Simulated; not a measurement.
Results of a calculation; reference values are marked as such.
Species: Fm86+. Configuration: [Ne] 3s2 3p2. Level of theory: scalar-relativistic Kohn-Sham, PBE, spin-polarised, spherical densities, finite nucleus; open shells are filled with parallel spins first (spin-orbit coupling, left out, can overturn this in heavy ions); Fermi nuclear charge, rms radius 5.89 fm (estimated from 0.836 A^(1/3) + 0.57 fm) (a radial shooting solver on a logarithmic mesh with Libxc functionals).

Unscreened Slater integrals over Kohn-Sham orbitals (eV). They are taken over the spin-up orbitals.

F0(3p,3p): 195.26
F2(3p,3p): 96.670
F0(3p,3s): 197.30
G1(3p,3s): 128.04
F0(3p,2p): 258.81
F2(3p,2p): 67.702
G0(3p,2p): 27.719
G2(3p,2p): 30.695
F0(3p,2s): 255.05
G1(3p,2s): 22.452
F0(3s,3s): 199.93
F0(3s,2p): 260.03
G1(3s,2p): 28.426
F0(3s,2s): 258.27
G0(3s,2s): 23.244
F0(2p,2p): 522.83
F2(2p,2p): 244.81
F0(2p,2s): 504.65
G1(2p,2s): 296.34
F0(2s,2s): 495.63

Derived for the open shells (J is the average intra-shell exchange parameter used in DFT+U). 3p: J = F2/5 = 19.33 eV.

The run behind this needed 0.12 s of wall time on one thread (processor not recorded).
